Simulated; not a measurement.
Species: At III. Configuration: [Xe] 4f14 5d10 6s1 6p3 7s1 (not the ground configuration).

Method: scalar-relativistic Kohn-Sham, LDA (Slater exchange, Perdew-Wang correlation), spin-polarised, spherical densities, point nucleus; open shells are filled with parallel spins first (spin-orbit coupling, left out, can overturn this in heavy ions); computed with a radial shooting solver on a logarithmic mesh with Libxc functionals.

Energy parts (hartree):
part                       energy
total                 -22853.9782
kinetic                26120.7838
electron-nucleus      -57218.1861
Hartree                 8641.8898
exchange-correlation    -398.4658

Orbitals (lengths in bohr, moments of r in powers of bohr; r(max) is where P^2 peaks):
orbital  occ.  eigenvalue (hartree)      <r>    r(max)       <r^4>
1s up       1             -3524.121  0.01529  0.009299   2.952e-07
1s down     1             -3524.115  0.01529  0.009299   2.952e-07
2s up       1             -639.6832  0.06431   0.05433  0.00004197
2s down     1             -639.6806  0.06431   0.05433  0.00004197
2p up       3             -544.2201  0.05884   0.04557  0.00003572
2p down     3             -544.2169  0.05884   0.04557  0.00003572
3s up       1             -156.7568   0.1660    0.1533    0.001497
3s down     1             -156.7538   0.1660    0.1533    0.001497
3p up       3             -129.6868   0.1686    0.1543    0.001701
3p down     3             -129.6835   0.1686    0.1543    0.001701
3d up       5             -103.3451   0.1529    0.1257    0.001305
3d down     5             -103.3421   0.1529    0.1257    0.001305
4s up       1             -37.59302   0.3634    0.3435     0.03191
4s down     1             -37.58823   0.3634    0.3435     0.03191
4p up       3             -28.72885   0.3887    0.3637     0.04325
4p down     3             -28.72362   0.3887    0.3637     0.04323
4d up       5             -18.87150   0.4066    0.3685     0.05671
4d down     5             -18.86574   0.4066    0.3685     0.05668
4f up       7              -8.07936   0.4178    0.3270     0.08088
4f down     7              -8.07318   0.4177    0.3270     0.08074
5s up       1              -7.77872   0.7876    0.7350      0.6867
5s down     1              -7.76594   0.7872    0.7351      0.6834
5p up       3              -5.21160   0.8944    0.8188       1.185
5p down     3              -5.19550   0.8924    0.8187       1.168
5d up       5              -2.37190    1.117    0.9650       3.256
5d down     5              -2.33818    1.105    0.9621       3.074
6s up       1              -1.57752    1.847     1.676       20.85
6s down     0              -1.47037    1.832     1.656       20.46
6p up       3              -1.02663    2.260     2.019       47.96
6p down     0              -0.91043    2.278     2.007       51.11
7s up       1              -0.50194    4.068     3.829       466.8
6d up       0              -0.48571    3.341     2.920       239.0
7s down     0              -0.44175    4.286     3.966       581.4
6d down     0              -0.39961    3.607     3.070       339.5
7p up       0              -0.35922    4.948     4.702        1024
7p down     0              -0.31716    5.299     4.978        1354

The highest occupied level is 7s up at -13.658 eV. The configuration is held as typed, so some empty levels lie below it. The density falls to 0.001 e/bohr^3 at r = 4.78 bohr. Summed over all electrons, <r^2> = 66.94 bohr^2, which gives a Langevin (diamagnetic) susceptibility term of -53 x 10^-6 cm^3/mol.

Cost: the run behind this took 0.35 s of wall time on one thread of Arm Neoverse V2. The host was shared with other jobs.
